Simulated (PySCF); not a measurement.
Isomers of C4H9FGe. Method: PBE0-D3(BJ)/def2-SVP geometry optimisation, gas phase (PySCF 2.14.0). One conformer each; no zero-point energy, no entropy. No frequencies were run at this level. Point groups hold within 0.08 Å.

Problem. Order them by energy at this level, lowest first, and give relative energies in kcal/mol.
A. `[CH3:1][Ge@H:2]1[CH2:3][C@@H:4]([F:5])[CH2:6]1` with C1–Ge2–C3–C4 92°, Ge2–C3–C4–F5 -89°, C3–C4–C6–Ge2 -25°, C1–Ge2–C6–C4 -92°
B. `[F:1][C@H:2]1[CH2:3][CH2:4][GeH2:5][CH2:6]1` with F1–C2–C3–C4 65°, C2–C3–C4–Ge5 35°, C3–C4–Ge5–C6 -10°, C4–Ge5–C6–C2 -16°
C. `[CH2:1]=[C:2]([CH3:3])[Ge@@H:4]([CH3:5])[F:6]` with C1–C2–Ge4–C5 -115°

Solution. C (0.0), B (8.9), A (22.2).

As drawn, the lowest has a C=C bond outside aromatic rings, which the highest lacks; the highest has a four-membered ring, which the lowest lacks.

```json
{"SMILES": "C=[C](C)[Ge@@H]([CH3])[F]", "E (Eh)": "-2333.71626", "E rel (kcal/mol)": "0.0", "dipole (D)": "2.64", "point group": "C1", "A, B, C (MHz)": "3358, 1914, 1424"}
{"SMILES": "F[C@H]1C[CH2][GeH2][CH2]1", "E (Eh)": "-2333.70210", "E rel (kcal/mol)": "8.9", "dipole (D)": "1.64", "point group": "C1", "A, B, C (MHz)": "3904, 1850, 1579"}
{"SMILES": "[CH3][Ge@H]1[CH2][C@@H](F)[CH2]1", "E (Eh)": "-2333.68083", "E rel (kcal/mol)": "22.2", "dipole (D)": "1.24", "point group": "Cs", "A, B, C (MHz)": "3766, 1932, 1697"}
```

Problem. How do the relative energies change in single points at B3LYP/def2-SVPD (no added dispersion term) on the same geometries?

Solution. 
```tsv
SMILES	PBE0-D3(BJ)/def2-SVP (kcal/mol)	B3LYP/def2-SVPD (kcal/mol)	shift
C=[C](C)[Ge@@H]([CH3])[F]	0.0	0.0	0.0
F[C@H]1C[CH2][GeH2][CH2]1	8.9	16.6	+7.7
[CH3][Ge@H]1[CH2][C@@H](F)[CH2]1	22.2	28.9	+6.7
```

Each column counts from its own lowest isomer. The order is unchanged; the largest shift is 7.7 kcal/mol.

Problem. As an exercise, what shares would exp(−E/RT) give at 1000 K from these electronic energies alone (no entropy, no degeneracies)?

Solution. RT = 1.987 kcal/mol: C=[C](C)[Ge@@H]([CH3])[F] 98.9 %, F[C@H]1C[CH2][GeH2][CH2]1 1.1 %, [CH3][Ge@H]1[CH2][C@@H](F)[CH2]1 under 0.1 %.

Wall time of the runs with 15 atoms in the input: PBE0-D3(BJ)/def2-SVP geometry optimisation (3 runs), 78 s to 2.3 min each; TDDFT B3LYP/def2-SVPD (3 runs), 55 s to 6.6 min each. They ran on one thread of Arm Neoverse N1 or Arm Neoverse V2 (where recorded). Each time covers all that its run computed. Some hosts were shared with other jobs, which can slow a run.
